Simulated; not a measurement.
Results of a calculation; reference values are marked as such.
All-electron atom: Am73+ in [Ar] 3d3 6s1 (not the ground configuration). Level of theory: scalar-relativistic Kohn-Sham, r2SCAN, spin-polarised, spherical densities, finite nucleus; open shells are filled with parallel spins first (spin-orbit coupling, left out, can overturn this in heavy ions); meta-GGA in the generalised Kohn-Sham scheme; Fermi nuclear charge, rms radius 5.9048 fm (a radial shooting solver on a logarithmic mesh with Libxc functionals).

Normalised radial functions P(r) = r R(r), r in bohr:

| r | 3s up |
|---|---|
| 0.0006021 | 0.4737 |
| 0.000891 | 0.6090 |
| 0.001319 | 0.7682 |
| 0.001936 | 0.9385 |
| 0.002865 | 1.1029 |
| 0.00424 | 1.2075 |
| 0.006275 | 1.1649 |
| 0.009213 | 0.8635 |
| 0.01363 | 0.1854 |
| 0.02018 | -0.8193 |
| 0.02963 | -1.7066 |
| 0.04384 | -1.6441 |
| 0.06489 | 0.0578 |
| 0.09603 | 2.4196 |
| 0.141 | 3.0087 |
| 0.2086 | 1.4990 |
| 0.3088 | 0.2597 |
| 0.4533 | 0.0117 |
| 0.6709 | 0.0001 |
| 0.9929 | 0.0000 |
| 1.469 | 0.0000 |

3s up: eigenvalue -11380.7 eV, 2 radial nodes at r = 0.0148, 0.0643 bohr, <r> = 0.135 bohr, 90 % of the charge inside 0.197 bohr.

The run behind this took 0.14 s on one thread (processor not recorded).
